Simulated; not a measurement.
One change: `N#[C][GeH2][C]#N` becomes `[CH3][GeH2][C]#N`.

PBE0-D4/def2-TZVP geometries, multiplicity 1.

Scalar relativity is left out up to krypton.

```json
{"property": "HOMO energy (PBE0/def2-TZVPP) / eV", "`N#[C][GeH2][C]#N`": "-10.22"}
{"property": "zero-point energy (PBE0-D4/def2-TZVP) / kJ/mol", "`N#[C][GeH2][C]#N`": "85.2"}
{"property": "ideal-gas entropy at 298 K and 1 bar (rigid rotor, harmonic PBE0-D4/def2-TZVP) / J/(mol·K)", "`N#[C][GeH2][C]#N`": "329"}
{"property": "HOMO–LUMO gap (ωB97M-V/def2-TZVPP) / eV", "`N#[C][GeH2][C]#N`": "13.31"}
{"property": "LUMO energy (B3LYP/def2-TZVPP) / eV", "`N#[C][GeH2][C]#N`": "-1.49"}
{"property": "HOMO energy (PBE/def2-TZVPP) / eV", "`N#[C][GeH2][C]#N`": "-8.86"}
```

What does the change do to each property? (Best estimate.)

The program gave:
| property | `[CH3][GeH2][C]#N` | shift |
| --- | --- | --- |
| HOMO energy (PBE0/def2-TZVPP) / eV | -9.34 | 0.88 |
| zero-point energy (PBE0-D4/def2-TZVP) / kJ/mol | 159.5 | 74.3 |
| ideal-gas entropy at 298 K and 1 bar (rigid rotor, harmonic PBE0-D4/def2-TZVP) / J/(mol·K) | 327 | -2 |
| HOMO–LUMO gap (ωB97M-V/def2-TZVPP) / eV | 13.17 | -0.14 |
| LUMO energy (B3LYP/def2-TZVPP) / eV | -0.48 | 1.01 |
| HOMO energy (PBE/def2-TZVPP) / eV | -8.05 | 0.81 |

With PBE0 the HOMO rises by 0.88 eV and the LUMO rises by 1.04 eV, so the gap widens by about 0.16 eV. PBE moves the HOMO by 0.81 eV and ωB97M-V by 0.90 eV. The zero-point energy changes by 74.3 kJ/mol with +6 modes.

B3LYP here is the variant with VWN-RPA as its local correlation; programs differ in this.

Positive LUMOs are unbound, so they and the gaps depend on the basis.

Wall times of runs on species here (7 to 9 atoms): PBE0-D4/def2-TZVPP single point (2 runs), 1.4 to 4.7 s each; B97M-V/def2-TZVPP single point (2 runs), 3.3 to 8 s each; wB97M-V/def2-TZVPP single point (2 runs), 4.8 to 18 s each; PBE0-D4/def2-TZVP relaxation (2 runs), 15 to 23 s each; PBE0-D4/def2-TZVP vibrational analysis (2 runs), 20 s to 4.5 min each. They ran on 2 to 4 threads of Intel Xeon Platinum 8488C (where recorded). Some hosts were shared, so the times are rough. The program was a development build.
